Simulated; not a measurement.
C₆H₁₀MnO₆ (relaxed from a model of cis-Mn(H2O)2(malonaldehydate)2, whose bonding it doesn't keep). Charge 0, multiplicity 6. Geometry r2SCAN-D4/def2-SVP.

| atom | x (Å) | y (Å) | z (Å) |
| --- | --- | --- | --- |
| C1 | -2.198 | -0.730 | 1.375 |
| C2 | -2.960 | 0.445 | 1.396 |
| C3 | -2.491 | 1.696 | 0.939 |
| C4 | 2.095 | -1.153 | -1.739 |
| C5 | 1.758 | -0.546 | -2.956 |
| C6 | 0.798 | 0.475 | -3.083 |
| Mn7 | 0.096 | 0.565 | -0.156 |
| O8 | 1.489 | -1.367 | 2.065 |
| O9 | 1.355 | 1.163 | 1.489 |
| O10 | -1.022 | -0.872 | 0.912 |
| O11 | -1.368 | 1.942 | 0.424 |
| O12 | 1.603 | -0.891 | -0.599 |
| O13 | 0.109 | 0.991 | -2.160 |
| H14 | 1.834 | -1.504 | 1.157 |
| H15 | 0.535 | -1.519 | 1.913 |
| H16 | 1.516 | 0.253 | 1.902 |
| H17 | 0.892 | 1.687 | 2.157 |
| H18 | -2.666 | -1.635 | 1.819 |
| H19 | -3.962 | 0.399 | 1.828 |
| H20 | -3.186 | 2.558 | 1.059 |
| H21 | 2.874 | -1.945 | -1.773 |
| H22 | 2.273 | -0.884 | -3.859 |
| H23 | 0.626 | 0.872 | -4.108 |

Single mean-field runs in def2-TZVP are fitted with def2-universal-jkfit. At HF/STO-3G the charge 0 sextet is spin-contaminated (final ⟨S²⟩ up to 9.09, 8.75 for a pure state). In the sextet geometry the species has come apart into loosely held pieces.

Estimate the α-spin orbital energies around the gap (eV) with HF/STO-3G, PBE-D4/def2-TZVP, r2SCAN-D4/def2-TZVP, B97M-V/def2-TZVP, PBE0-D4/def2-SVP.


```json
{"orbital": "HOMO−5", "HF/STO-3G": "-9.98", "PBE-D4/def2-TZVP": "-6.20", "r2SCAN-D4/def2-TZVP": "-6.66", "B97M-V/def2-TZVP": "-6.80", "PBE0-D4/def2-SVP": "-8.27"}
{"orbital": "HOMO−4", "HF/STO-3G": "-7.99", "PBE-D4/def2-TZVP": "-6.06", "r2SCAN-D4/def2-TZVP": "-6.44", "B97M-V/def2-TZVP": "-6.50", "PBE0-D4/def2-SVP": "-7.70"}
{"orbital": "HOMO−3", "HF/STO-3G": "-7.42", "PBE-D4/def2-TZVP": "-5.84", "r2SCAN-D4/def2-TZVP": "-6.13", "B97M-V/def2-TZVP": "-6.19", "PBE0-D4/def2-SVP": "-7.25"}
{"orbital": "HOMO−2", "HF/STO-3G": "-6.08", "PBE-D4/def2-TZVP": "-5.30", "r2SCAN-D4/def2-TZVP": "-5.71", "B97M-V/def2-TZVP": "-5.79", "PBE0-D4/def2-SVP": "-6.73"}
{"orbital": "HOMO−1", "HF/STO-3G": "-5.66", "PBE-D4/def2-TZVP": "-5.06", "r2SCAN-D4/def2-TZVP": "-5.49", "B97M-V/def2-TZVP": "-5.60", "PBE0-D4/def2-SVP": "-6.58"}
{"orbital": "HOMO", "HF/STO-3G": "-2.47", "PBE-D4/def2-TZVP": "-4.05", "r2SCAN-D4/def2-TZVP": "-4.53", "B97M-V/def2-TZVP": "-4.72", "PBE0-D4/def2-SVP": "-6.05"}
{"orbital": "LUMO", "HF/STO-3G": "4.71", "PBE-D4/def2-TZVP": "-2.51", "r2SCAN-D4/def2-TZVP": "-2.38", "B97M-V/def2-TZVP": "-2.27", "PBE0-D4/def2-SVP": "-1.40"}
{"orbital": "LUMO+1", "HF/STO-3G": "5.09", "PBE-D4/def2-TZVP": "-2.43", "r2SCAN-D4/def2-TZVP": "-2.31", "B97M-V/def2-TZVP": "-2.21", "PBE0-D4/def2-SVP": "-1.31"}
{"orbital": "LUMO+2", "HF/STO-3G": "7.43", "PBE-D4/def2-TZVP": "-0.46", "r2SCAN-D4/def2-TZVP": "0.04", "B97M-V/def2-TZVP": "-0.39", "PBE0-D4/def2-SVP": "0.61"}
{"orbital": "LUMO+3", "HF/STO-3G": "9.20", "PBE-D4/def2-TZVP": "0.55", "r2SCAN-D4/def2-TZVP": "1.01", "B97M-V/def2-TZVP": "0.78", "PBE0-D4/def2-SVP": "2.01"}
{"orbital": "LUMO+4", "HF/STO-3G": "10.69", "PBE-D4/def2-TZVP": "0.78", "r2SCAN-D4/def2-TZVP": "1.27", "B97M-V/def2-TZVP": "1.00", "PBE0-D4/def2-SVP": "2.14"}
{"orbital": "LUMO+5", "HF/STO-3G": "11.67", "PBE-D4/def2-TZVP": "0.82", "r2SCAN-D4/def2-TZVP": "1.44", "B97M-V/def2-TZVP": "1.06", "PBE0-D4/def2-SVP": "2.23"}
{"orbital": "β HOMO", "HF/STO-3G": "-5.76", "PBE-D4/def2-TZVP": "-5.90", "r2SCAN-D4/def2-TZVP": "-6.09", "B97M-V/def2-TZVP": "-6.06", "PBE0-D4/def2-SVP": "-6.79"}
{"orbital": "β LUMO", "HF/STO-3G": "4.70", "PBE-D4/def2-TZVP": "-2.82", "r2SCAN-D4/def2-TZVP": "-2.55", "B97M-V/def2-TZVP": "-2.44", "PBE0-D4/def2-SVP": "-1.52"}
```

Timing: 5 timed runs behind this (inputs of 23 atoms) took 7 to 15 s of wall time each (median 12 s), on one NVIDIA H100 GPU, with 2 threads of AMD EPYC 7R13. For example: r2SCAN-D4/def2-TZVP single point, 11 s; PBE0-D4/def2-SVP single point, 12 s; PBE-D4/def2-TZVP single point, 13 s; B97M-V/def2-TZVP single point, 15 s. Launch command: `dft run in.yaml --threads 2 --pin off --events-out ev --progress --plain --max-ram 32768MiB --backend cuda --devices 0, --max-vram 18GiB`. The times give a sense of scale, and aren't a controlled comparison. The hosts and some GPUs were shared with other jobs. The program was a development build.
